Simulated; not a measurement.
Results of a calculation; reference values are marked as such.
Ds I, configuration [Rn] 5f14 6d9 7d1 (a chosen configuration; the ground configuration is not known).

Code: a radial shooting solver on a logarithmic mesh with Libxc functionals. Model: scalar-relativistic Kohn-Sham, PBE, spin-polarised, spherical densities, point nucleus; open shells are filled with parallel spins first (spin-orbit coupling, left out, can overturn this in heavy ions).

Energy parts (hartree):
| part | energy |
|---|---|
| total | -44801.2981 |
| kinetic | 59343.8967 |
| electron-nucleus | -119493.4598 |
| Hartree | 16009.1434 |
| exchange-correlation | -660.8784 |

Orbitals (lengths in bohr, moments of r in powers of bohr):
orbital  occ.  eigenvalue (hartree)   <1/r>      <r^2>
1s down     1             -6770.658   182.8  0.0001479
1s up       1             -6770.658   182.8  0.0001479
2s up       1             -1366.371   42.98   0.002160
2s down     1             -1366.369   42.98   0.002160
2p up       3             -1032.161   30.60   0.002233
2p down     3             -1032.160   30.60   0.002233
3s up       1             -364.0285   15.30    0.01406
3s down     1             -364.0281   15.30    0.01406
3p up       3             -274.8222   11.96    0.01680
3p down     3             -274.8218   11.96    0.01680
3d up       5             -220.1098   10.80    0.01432
3d down     5             -220.1091   10.80    0.01432
4s up       1             -102.8036   6.672    0.06297
4s down     1             -102.8027   6.672    0.06297
4p up       3             -74.00123   5.423    0.07956
4p down     3             -74.00043   5.423    0.07956
4d up       5             -53.17103   4.857    0.08582
4d down     5             -53.17007   4.857    0.08582
4f up       7             -33.53285   4.502    0.07805
4f down     7             -33.53191   4.502    0.07805
5s up       1             -26.12500   3.143     0.2450
5s down     1             -26.12277   3.143     0.2451
5p up       3             -16.62954   2.566     0.3295
5p down     3             -16.62762   2.566     0.3295
5d up       5              -9.12394   2.186     0.4266
5d down     5              -9.12212   2.186     0.4266
6s up       1              -4.59387   1.404      1.051
6s down     1              -4.58569   1.406      1.049
5f up       7              -2.24737   1.728     0.6623
5f down     7              -2.24359   1.730     0.6606
6p up       3              -2.14662   1.065      1.699
6p down     3              -2.13048   1.067      1.694
7s up       0              -0.48082  0.5066      7.048
7s down     0              -0.46318  0.5029      7.159
6d up       5              -0.41414  0.6917      4.067
6d down     4              -0.39324  0.6903      4.113
7p up       0              -0.15054  0.3142      18.56
7p down     0              -0.14183  0.3103      18.36
7d up       1              -0.02955  0.1141      116.9

The highest occupied level is 7d up at -0.804 eV. The configuration is held as typed, so some empty levels lie below it. Spin moment in Bohr magnetons: 2. The density falls to 0.001 e/bohr^3 at r = 4.12 bohr. Summed over all electrons, <r^2> = 184.8 bohr^2, which gives a Langevin (diamagnetic) susceptibility term of -146 x 10^-6 cm^3/mol.

Time and hardware: the calculation behind this took 0.64 s on one thread (processor not recorded).
